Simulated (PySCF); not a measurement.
Ni(Cp)2 (C₁₀H₁₀Ni), SMILES [Ni+2].c1cc[cH-]c1.c1cc[cH-]c1 (of its parts, which are bonded in the computed structure), neutral, multiplicity 3.

Geometry optimised at B3LYP-D3(BJ)/def2-SVP. The multiplicity is an assumed one; no other spin state was optimised. The isomer is the one that the SMILES or the coordinates give; other isomers of the formula were not compared.

Two levels are set side by side: PBE/def2-SVP (PySCF) and ωB97X/def2-SVP (PySCF). Same geometry, gas phase. Differences are taken from unrounded values.

```
quantity                     ωB97X
---------------------------  -----
α-spin orbital gap (eV)      10.51
β-spin orbital gap (eV)       9.91
mean polarisability (bohr³)  114.2
```

Task: What does PBE give, and how far is it from ωB97X? (An estimate is asked for; the answer gives what the named calculation found.)

Result: 
```tsv
quantity	PBE	PBE minus ωB97X
α-spin orbital gap (eV)	4.29	-6.22
β-spin orbital gap (eV)	2.36	-7.55
mean polarisability (bohr³)	121.6	7.4
```

PBE's more diffuse valence density responds more strongly to a field. Differences between two approximate levels are no errors against the true value.

Rough cost on one machine, each run with all the roots and properties that it gave: ωB97X against PBE within a factor of 2.
